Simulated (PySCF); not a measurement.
**Finite-field polarisability of Cl⁺ (chlorine, charge +1)**

[Ne] 3s2 3p4, high-spin 3P determinant. All numbers are calculated (PySCF 2.14, no relativity, point nucleus, in dyall-av3z (19s12p3d2f, 84 functions)). Frozen: [Ne]. Energy changes in a uniform field (μhartree):

| axis | F (au) | HF | MP2 | CCSD | CCSD(T) |
| --- | --- | --- | --- | --- | --- |
| x | 0.0049 | -100.979 | -100.401 | -99.905 | -99.989 |
| x | 0.0098 | -403.965 | -401.657 | -399.672 | -400.011 |
| y | 0.0048 | -99.886 | -100.679 | -100.487 | -100.719 |
| y | 0.0096 | -399.651 | -402.832 | -402.063 | -402.994 |

By symmetry the remaining axis equals x.

Q: Derive α along x at CCSD(T) from the two fields.

A: With ΔE = −αF²/2 − γF⁴/24, α = −(16 ΔE(F) − ΔE(2F))/(6F²) = 8.329 bohr³.

Q: And the mean polarisability at each level?

A: The components xx, yy, zz at CCSD(T) are 8.329, 8.742, 8.329, the third axis being equal by symmetry to one of the two computed. Means: HF 8.497, MP2 8.488, CCSD 8.455, CCSD(T) 8.466 bohr³.
